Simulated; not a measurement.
Reactions of C2H8AlClSi (`[AlH2][CH2][SiH2]CCl`).

Computed with an electronic-structure code on PBE0-D4/def2-TZVP structures; ΔE is electronic, products minus reactants. CCSD(T)/CBS adds triple-zeta CCSD(T) − MP2 to the extrapolated MP2 energy (def2 sets, frozen cores). This one scheme is used for every species, atoms too. For atomizations the MP2-based limit and the directly extrapolated one differ by several kJ/mol either way, and by 10 to 25 for some Ge, Se and Sn compounds, so smaller differences from it don't rank the levels. Functionals use def2-TZVPP. Open shells (•) are unrestricted, without spin–orbit coupling. Spin–orbit coupling would lower the free atoms: a little for Al, C, Cl, Si. For Se outer-core shells are correlated without core-valence functions, so the limit isn't a true one: a few kJ/mol of doubt a bond, and 10 to 20 or more in all where bonds break to atoms. Scalar relativity is left out up to krypton. One conformer a species, not always the lowest. Close contacts that the SMILES don't draw, and that count in the energies: Se···Al 2.70 Å in `[AlH2][CH2][SiH2][SeH]`.

```tsv
reaction	r2SCAN-D4 (kcal/mol)	ωB97X-V (kcal/mol)
`[AlH2][CH2][SiH2]CCl` + `[CH2]1[NH][AlH]1` → `[AlH2][N]1[CH2][AlH]1` + `C[SiH2]CCl`	-23.2	-22.7
`[AlH2][CH2][SiH2]CCl` → Al• + 2 C• + Cl• + 8 H• + Si•	1014.7	1017.6
`[AlH2][CH2][SiH2]CCl` + H₂Se → `[AlH2][CH2][SiH2][SeH]` + `CCl`	-26.6	-24.7
`[AlH2][CH2][SiH2]CCl` + `C[NH][AlH2]` → `C[N]([AlH2])[AlH2]` + `C[SiH2]CCl`	-17.4	-17.1
`[AlH2][CH2][SiH2]CCl` + silanol → `[SiH3]O[SiH2]CCl` + `[CH3][AlH2]`	-23.2	-23.7
`[AlH2][CH2][SiH2]CCl` + `N=C[SiH3]` → `[AlH2]/[N]=C\[SiH3]` + `C[SiH2]CCl`	-18.8	-16.9
`[AlH2][CH2][SiH2]CCl` + CH₄ → `C[SiH2][CH2][AlH2]` + `CCl`	0.6	0.4
`[AlH2][CH2][SiH2]CCl` + H₂ → `C[SiH2][CH2][AlH2]` + HCl	-21.6	-21.6
`[AlH2][CH2][SiH2]CCl` + H–F → `FC[SiH2]CCl` + `[AlH3]`	30.5	28.0
`[AlH2][CH2][SiH2]CCl` + H₂ → `[AlH2][CH2][SiH3]` + `CCl`	-5.2	-6.3
```

Q: Give the CCSD(T)/CBS values in the same order. (An estimate is asked.)

A: Computed: -22.9, 1013.4, -25.6, -17.5, -23.4, -16.5, 0.8, -21.6, 33.0, -5.3 kcal/mol.

Largest T1 diagnostic: 0.018, for Al•.

Wall times of runs on species here (2 to 13 atoms): PBE0-D4/def2-TZVPP single point (22 runs), 0.05 to 12 s each; r2SCAN-D4/def2-TZVPP single point (22 runs), 0.2 to 16 s each; wB97X-V/def2-TZVPP single point (22 runs), 0.15 to 27 s each; PBE0-D4/def2-TZVP relaxation (22 runs), 0.15 s to 2.6 min each; CCSD(T)/def2-TZVPP single point (22 runs), 0.1 s to 9.6 min each; PBE0-D4/def2-TZVP vibrational analysis (21 runs), 0.15 s to 8.9 min each. They ran on 2 to 4 threads of various AMD EPYC, Arm Neoverse and Intel Xeon processors (where recorded). Some hosts were shared, so the times are rough. The program was a development build.
